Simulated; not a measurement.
Question: These are the eigenvalues of the occupied orbitals of an atom or ion with whole-number occupations (eV). Calculated with a radial shooting solver on a logarithmic mesh with Libxc functionals: scalar-relativistic Kohn-Sham, BLYP, spin-polarised, spherical densities, finite nucleus; Fermi nuclear charge, rms radius of each element as measured or else 0.836 A^(1/3) + 0.57 fm.

1s down: -105632.6
1s up: -105632.6
2s up: -20640.67
2s down: -20640.43
2p up: -17637.47
2p down: -17637.27
3s up: -6235.977
3s down: -6229.779
3p up: -5389.839
3p down: -5383.392
3d up: -4608.826
3d down: -4603.870
4s up: -2530.448
4s down: -2521.734
4p up: -2235.324
4p down: -2227.196
4d up: -1931.449
4d down: -1923.335
4f up: -1627.156

Which element is it, and in what charge state? The configuration may be excited. Open shells, if any, are filled with parallel spins first.

Answer: Z = 88, radium, charge +38: Ra38+ in [Kr] 4d10 4f4. The list shows which subshells hold electrons but not how many an open one holds; the 1s level, -3881.9 hartree, gives Z - s = 88.1 by -(Z - s)^2/2, which with screening and relativity narrows Z to a few neighbours, and the depths of the outer levels then fix element, charge and occupations together.

Cost: the calculation behind this took 0.22 s on one thread (processor not recorded).
